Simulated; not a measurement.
Th33+, configuration [Kr] 4d10 4f11. All-electron calculation, scalar-relativistic Kohn-Sham, PBE, spin-unpolarised, spherical densities, point nucleus. Program: a radial shooting solver on a logarithmic mesh with Libxc functionals.

X-ray form factor f0, the Fourier transform of the density (f0(0) = 57):

sin(theta)/lambda (1/angstrom),f0 (electrons)
0.05,56.918
0.1,56.673
0.15,56.268
0.2,55.708
0.25,55.000
0.3,54.154
0.4,52.085
0.5,49.597
0.6,46.800
0.8,40.724
1,34.684
1.25,28.075
1.5,22.993
2,16.978

Time and hardware: the calculation behind this took 0.14 s on one thread (processor not recorded).
